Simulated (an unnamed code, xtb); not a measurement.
A geometry optimisation of CClF2Ge+ with r2SCAN-D4/def2-SVP

The starting geometry of this gas-phase singlet has its atoms placed at random.

```json
{"atom": "C", "x (Å)": "1.3848", "y (Å)": "0.7351", "z (Å)": "-0.6347"}
{"atom": "Cl", "x (Å)": "0.8260", "y (Å)": "-0.7444", "z (Å)": "-0.3754"}
{"atom": "F", "x (Å)": "-0.9129", "y (Å)": "0.3421", "z (Å)": "-0.5279"}
{"atom": "F", "x (Å)": "0.0740", "y (Å)": "-0.6485", "z (Å)": "1.4346"}
{"atom": "Ge", "x (Å)": "-1.3621", "y (Å)": "-0.2055", "z (Å)": "1.0796"}
```

Task: One run relaxed it with r2SCAN-D4/def2-SVP. What is a likely outcome?

Result: It ends as a structure given below by its coordinates. Distances that change by over a tenth: C1–Ge5 (3.37 → 2.24 Å), Cl2–Ge5 (2.68 → 3.44 Å), F4–Ge5 (1.54 → 1.74 Å). Contacts that open: F3–Ge5 (1.76 → 3.09 Å). Contacts that close: C1–F3 (2.33 → 1.27 Å).

The energy falls by 6.13 eV over 44 steps:

```tsv
step	E − E(last) (eV)
1	6.130
6	1.799
11	1.389
15	1.382
20	1.353
25	1.208
30	0.112
34	0.004
39	0.000
44	0.000
```

Final geometry (Å):

```xyz
5

C     0.1120   -0.0213   -0.4572
Cl    1.7501    0.1538   -0.6341
F    -0.4443   -0.7725   -1.3172
F    -0.3863   -0.6482    2.0813
Ge   -1.0215    0.7670    1.3034
```

From the same start GFN2-xTB ends elsewhere, in pieces: F2Ge + CCl.

From so rough a start the end depends on the optimiser's path, so another program may land elsewhere. No frequencies were run, so the end isn't proven a minimum. Run with the unnamed code, 78 s on 1 thread of Intel(R) Xeon(R) 6975P-C (Granite Rapids), on a shared host.
